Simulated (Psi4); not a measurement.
InO, doublet, geometry from GFN2-xTB (such geometries of metal compounds can be far from the true shape) (all electrons, no relativity).

The Psi4 input:
```
memory 2 GB

molecule {
0 2
  In   -0.00000000   -0.00000000   -0.25925627
  O     0.00000000    0.00000000    1.58794468
}

set basis 3-21g
set reference uks
set scf_type pk

energy('b3lyp')
print_variables()
```

### Question
Estimate the <S^2> that Psi4 with B3LYP/3-21G returns for this input.

### Answer
0.761

### Question
Predict the number of basis functions from B3LYP/3-21G.

### Answer
42

### Question
Give the nuclear repulsion energy at the level B3LYP/3-21G.

### Answer
112.2983 Eh

### Question
Give the total energy at the level B3LYP/3-21G.

### Answer
-5792.361278 Ha

### Question
Estimate the dipole moment that B3LYP/3-21G returns for this input.

### Answer
2.48 D

These values belong to the state on which the SCF converged, which isn't shown to be the lowest.
